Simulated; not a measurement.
Excited configurations of the neptunium ion Np+: one electron is placed in a higher orbital outside [Rn] 5f5. The ground configuration is [Rn] 5f4 6d1 7s1. All-electron calculation, Dirac Kohn-Sham, LDA (Slater exchange, Perdew-Wang correlation), spin-unpolarised, spherical densities, finite nucleus; open shells fill j = l - 1/2 first; Fermi nuclear charge, rms radius 5.7436 fm. Program: a radial shooting solver on a logarithmic mesh with Libxc functionals. Excitation = E - E(ground); binding = E(ion) - E, where the ion is the core of charge +2; n* = 2/sqrt(2 binding) in atomic units, and the quantum defect is n - n*.

| outer orbital | excitation (eV) | binding (eV) | n* | <r> (bohr) |
|---|---|---|---|---|
| 6d3/2 | 0.505 | 9.989 | 2.334 | 3.111 |
| 6f5/2 | 7.000 | 3.495 | 3.946 | 8.762 |
| 7s1/2 | -1.268 | 11.762 | 2.151 | 3.799 |
| 7p1/2 | 1.915 | 8.579 | 2.519 | 4.626 |
| 7d3/2 | 5.925 | 4.569 | 3.451 | 7.885 |
| 7f5/2 | 8.148 | 2.346 | 4.816 | 15.04 |

The Delta-SCF ionisation energy is 10.494 eV (NIST Atomic Spectra Database: 11.5 eV, semi-empirical). Self-interaction in the functional shifts the binding energies and quantum defects, so they are the method's values and not measured ones. Spin polarisation and multiplet splitting are left out, so open shells lie too high by an amount that depends on their filling. A negative excitation energy means that this level of theory puts the configuration below the NIST ground configuration.

Beside tabulated values, note that spin-unpolarised runs miss the spin-polarisation part of the exchange energy of open shells.

Run times: 8 timed runs behind this took 0.26 to 0.29 s of wall time each (median 0.28 s), on one thread of Arm Neoverse N1. The hosts were shared with other jobs, which can slow a run.
